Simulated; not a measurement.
Reaction (homolysis of the B–Br bond): `CB([SiH3])Br` → `C[B][SiH3]`• + Br•

Gas-phase electronic energies from the program, PBE0-D4/def2-TZVP geometries. CCSD(T)/CBS is the MP2 limit (def2-TZVPP, def2-QZVPP) plus CCSD(T) − MP2 in def2-TZVPP, frozen cores. No spin–orbit coupling; open shells (•) take unrestricted orbitals. Spin–orbit coupling would lower the free atoms: clearly for Br. Bonds to Br are less sure, by a few kJ/mol each and by 10 to 20 or more in all where they break to atoms, as the def2 sets lack core-valence functions. Scalar relativity is left out up to krypton.

`CB([SiH3])Br`:

Cartesian coordinates in Å:
```
C -0.447 0.356 1.492
B 0.104 -0.523 0.340
Si 0.300 0.057 -1.587
Br 0.687 -2.315 0.720
H -1.310 0.949 1.171
H 0.333 1.095 1.729
H -0.687 -0.183 2.410
H 1.675 -0.221 -2.082
H 0.009 1.506 -1.776
H -0.662 -0.721 -2.418
```

`C[B][SiH3]`•:

```xyz
9

C    -0.663   -0.896   -1.279
B     0.403   -0.343   -0.330
Si    0.673    0.810    1.256
H    -1.636   -1.091   -0.813
H    -0.359   -1.761   -1.873
H    -0.831   -0.071   -1.993
H     1.457    0.031    2.255
H    -0.538    1.344    1.954
H     1.494    1.976    0.824
```

| species | MP2/def2-QZVPP energy (Eh) |
| --- | --- |
| `CB([SiH3])Br` | -2928.54132 |
| `C[B][SiH3]`• | -355.35170 |
| Br• | -2573.00818 |

(1) Work out ΔE.

Largest T1 diagnostic among the species: 0.014.

Results:

(1) ΔE = (-355.35170) + (-2573.00818) − (-2928.54132) = 0.18144 Eh = +4.94 eV. CCSD(T)/CBS gives +4.78 eV.

From r2SCAN to r2SCAN0 (25 % exact exchange), in def2-TZVPP and without D4, ΔE moves by −0.07 eV: exact exchange takes away binding that semilocal exchange gives to molecules. At CCSD(T), def2-SVP lies −0.30 eV from the extrapolated value and def2-TZVPP −0.17 eV: correlation converges slowly with the basis, and small sets miss more of it in the bonded molecule than in its fragments.

Wall times of runs on species here (9 to 10 atoms): PBE0-D4/def2-TZVPP single point (2 runs), 1.1 to 3.9 s each; CCSD(T)/def2-SVP single point (2 runs), 1.9 to 3.6 s each; MP2/def2-QZVPP single point (2 runs), 7 to 25 s each; PBE0-D4/def2-TZVP relaxation (2 runs), 21 to 38 s each; CCSD(T)/def2-TZVPP single point (2 runs), 34 to 87 s each; PBE0-D4/def2-TZVP vibrational analysis (2 runs), 50 to 81 s each. They ran on 2 to 4 threads of AMD EPYC 9R45 (where recorded). Some hosts were shared, and the program was a development build.
